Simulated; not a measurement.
A set of 12 reactions (ligand exchange), with CCSD(T)/CBS values in kJ/mol:

```json
{"reaction": "`[F][Al]([F])[Br]` + CH₃OH → `C[O][Al]([F])[Br]` + H–F", "ΔE": "41.7"}
{"reaction": "`C[SiH](Cl)Br` + `[NH2][AlH2]` → `C[SiH](Cl)[NH][AlH2]` + HBr", "ΔE": "28.2"}
{"reaction": "`C[Si](C)(F)[AlH2]` + HI → `C[Si](C)(F)I` + `[AlH3]`", "ΔE": "-117.3"}
{"reaction": "`FBSCF` + `O[SiH2][SiH3]` → `FBO[SiH2][SiH3]` + `FCS`", "ΔE": "-76.1"}
{"reaction": "`[AlH2][SiH2][SiH2][SiH3]` + `N=[C](O)[GaH2]` → `O/[C]([GaH2])=N/[SiH3]` + `[AlH2][SiH2][SiH3]`", "ΔE": "-44.1"}
{"reaction": "`C[Se]B(F)F` + `CCO` → `CCOB(F)F` + `C[SeH]`", "ΔE": "-75.5"}
{"reaction": "`O[SiH](S)[SiH2][SiH3]` + `OP[SiH3]` → `OP([SiH3])[SiH3]` + `O[SiH]([SiH3])S`", "ΔE": "-9.7"}
{"reaction": "`[CH3][Sn]([F])([F])[Cl]` + H–F → `[CH3][Sn]([F])([F])[F]` + HCl", "ΔE": "36.2"}
{"reaction": "`C=C[SiH2][SiH2]S` + HBr → `C=C[SiH2]Br` + `[SiH3]S`", "ΔE": "-94.1"}
{"reaction": "`BSCN` + `CB[SiH2]S` → `BS[SiH2]BC` + `NCS`", "ΔE": "13.6"}
{"reaction": "`[BH2][GaH][SiH3]` + `C=C[SiH2]N` → `BN[SiH2]C=C` + `[SiH3][GaH2]`", "ΔE": "-147.7"}
{"reaction": "`O[SiH](S)[SiH2][SiH3]` + `O=C(O)O` → `O=C(O)O[SiH2][SiH3]` + `O[SiH2]S`", "ΔE": "-78.7"}
```

Calculated with an electronic-structure code (gas phase, PBE0-D4/def2-TZVP geometries, no zero-point term in ΔE). CCSD(T)/CBS adds triple-zeta CCSD(T) − MP2 to the extrapolated MP2 energy (def2 sets, frozen cores). This one scheme is used for every species. Functionals use def2-TZVPP. B3LYP here is the variant with VWN-RPA as its local correlation; programs differ in this. Elements past krypton have def2 core potentials. For Br, Ga, I, Se, Sn outer-core shells are correlated without core-valence functions, which leaves a few kJ/mol of doubt a bond. Scalar relativity is left out up to krypton. Each species was taken in one conformer, which may not be the lowest. Close contacts that the SMILES don't draw, and that count in the energies: H···Al 2.01 Å in `[AlH2][SiH2][SiH2][SiH3]`.

Q: Give the mean, mean absolute and largest difference (level minus CCSD(T)/CBS, kJ/mol) for: PBE-D4, r2SCAN-D4, B3LYP-D4, ωB97X-V, ωB97M-V, PBE0, B3LYP, MP2/def2-TZVPP, CCSD(T)/def2-TZVPP, HF/def2-QZVPP, MP2/def2-QZVPP, SCS-MP2/def2-QZVPP, MP2/CBS(def2), CCSD/CBS(def2). (An estimate is asked.)

A: the program gave:
| level | mean | mean absolute | largest |
| --- | --- | --- | --- |
| PBE-D4 | 9.1 | 9.7 | 25.4 |
| r2SCAN-D4 | 2.2 | 3.2 | 6.9 |
| B3LYP-D4 | -0.4 | 2.9 | 6.2 |
| ωB97X-V | 0.0 | 2.5 | -7.3 |
| ωB97M-V | -2.0 | 2.7 | -7.3 |
| PBE0 | 6.0 | 6.0 | 17.5 |
| B3LYP | -0.6 | 4.5 | 11.3 |
| MP2/def2-TZVPP | -3.2 | 4.1 | -9.6 |
| CCSD(T)/def2-TZVPP | -0.6 | 2.9 | 7.8 |
| HF/def2-QZVPP | -11.1 | 13.1 | -27.6 |
| MP2/def2-QZVPP | -3.1 | 4.8 | -14.3 |
| SCS-MP2/def2-QZVPP | -4.7 | 4.8 | -11.0 |
| MP2/CBS(def2) | -2.6 | 5.5 | -17.4 |
| CCSD/CBS(def2) | -1.1 | 1.8 | -4.1 |

The largest T1 diagnostic in the set is 0.015, for `O/[C]([GaH2])=N/[SiH3]` (customary mark 0.02).

CCSD(T)/CBS is a level of theory with its own doubt, and the functionals carry their triple-zeta basis error, so these figures describe this set and don't rank the functionals.

Wall times of runs on species here (2 to 13 atoms): PBE-D4/def2-TZVPP single point (45 runs), 0.2 to 6 s each on 2 to 4 threads, plus one NVIDIA H100 GPU for one of the runs; r2SCAN-D4/def2-TZVPP single point (45 runs), 0.5 to 12 s each on 2 to 4 threads, plus one NVIDIA H100 GPU for one of the runs; CCSD(T)/def2-QZVPP single point (7 runs), 0.75 to 87 s each on 2 threads; wB97M-V/def2-TZVPP single point (45 runs), 0.55 to 27 s each on 2 to 4 threads, plus one NVIDIA H100 GPU for one of the runs; PBE0-D4/def2-TZVP relaxation (45 runs), 0.65 s to 2 min each on 2 to 4 threads, plus one NVIDIA H100 GPU for 3 of the runs; PBE0-D4/def2-TZVP vibrational analysis (36 runs), 1.2 s to 5.3 min each on 2 to 4 threads. They ran on various AMD EPYC, Arm Neoverse and Intel Xeon processors (where recorded). Some hosts and some GPUs were shared, so the times are rough. The program was a development build.
